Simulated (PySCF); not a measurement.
Results of a calculation; reference values are marked as such.
ZnHSO

The system: ZnHSO, a small molecule (built as: end group S); neutral, doublet. The structure, one conformer, was relaxed in the gas phase by PBE0-D3(BJ)/def2-SVP. No frequency run checks that it is a minimum.

SMILES: [OH][Zn][S]

```
atom   x (Å)   y (Å)   z (Å)
  O1  -1.288  -0.249   0.202
 Zn2   0.361   0.217  -0.245
  S3   2.324   0.872  -0.899
  H4  -1.369  -0.870   0.931
```

EPR values by unrestricted PBE0, IGLO-III on O S, def2-TZVP-core on Zn, pcH-1 on H (-core: s and p functions uncontracted, three tight s functions added).

Problem. Predict g and the largest hyperfine couplings. Where does the spin sit?

Solution. g = 2.0026, 2.0305, 2.3754. The spin sits on S3 (101 %, bonded to 1 Zn) by Mulliken populations.
```json
{"atom": "S3", "isotope": "33S", "isotropic (MHz)": "26.3", "dipolar, principal values (MHz)": "-82.5, -81.4, 163.9"}
{"atom": "Zn2", "isotope": "67Zn", "isotropic (MHz)": "-34.7", "dipolar, principal values (MHz)": "-4.5, 0.5, 3.9"}
{"atom": "O1", "isotope": "17O", "isotropic (MHz)": "-0.6", "dipolar, principal values (MHz)": "-5.3, 2.0, 3.2"}
{"atom": "H4", "isotope": "1H", "isotropic (MHz)": "-1.0", "dipolar, principal values (MHz)": "-1.1, -1.0, 2.0"}
```

Hyperfine couplings lack scalar relativity, which matters from Cu on.

Time and hardware: the calculation behind this (4 atoms in its input) took 29 s of wall time on one thread of Arm Neoverse V2, with a peak memory of 0.71 GiB. The host was shared, so the time is rough.
